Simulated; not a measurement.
All-electron atom: Co+ in [Ar] 3d7 4p1 (not the ground configuration).

All-electron calculation, non-relativistic Kohn-Sham, PBE, spin-polarised, spherical densities, point nucleus; open shells are filled with parallel spins first. Program: a radial shooting solver on a logarithmic mesh with Libxc functionals.

Energy parts (eV):
part                      energy
total                 -37605.489
kinetic                37577.528
electron-nucleus      -89363.653
Hartree                15777.840
exchange-correlation   -1597.204

Orbitals (lengths in bohr, moments of r in powers of bohr; <r^-3> diverges for s and p1/2):
orbital,occ.,eigenvalue (eV),<r^-3>
1s up,1,-7525.833,-
1s down,1,-7525.814,-
2s up,1,-893.3320,-
2s down,1,-891.7430,-
2p up,3,-776.7731,527.2
2p down,3,-775.5801,528.4
3s up,1,-111.4166,-
3s down,1,-108.0676,-
3p up,3,-76.6208,66.21
3p down,3,-73.3125,65.47
3d up,5,-19.8309,6.101
3d down,2,-16.7068,5.903
4s up,0,-14.0779,-
4s down,0,-12.3710,-
4p up,1,-8.6996,3.663
4p down,0,-7.1319,3.474
4d up,0,-3.1720,0.1852

The highest occupied level is 4p up at -8.700 eV. The configuration is held as typed, so some empty levels lie below it. The spin density at the nucleus is -0.689 e/bohr^3 (1s -0.044, 2s -1.341, 3s 0.697), a Fermi contact field of -36.1 T. Virial ratio -V/T = 2.00074. Summed over all electrons, <r^2> = 28.61 bohr^2, which gives a Langevin (diamagnetic) susceptibility term of -22.7 x 10^-6 cm^3/mol.

Timing: the run behind this took 0.23 s (wall time) on one thread (processor not recorded).
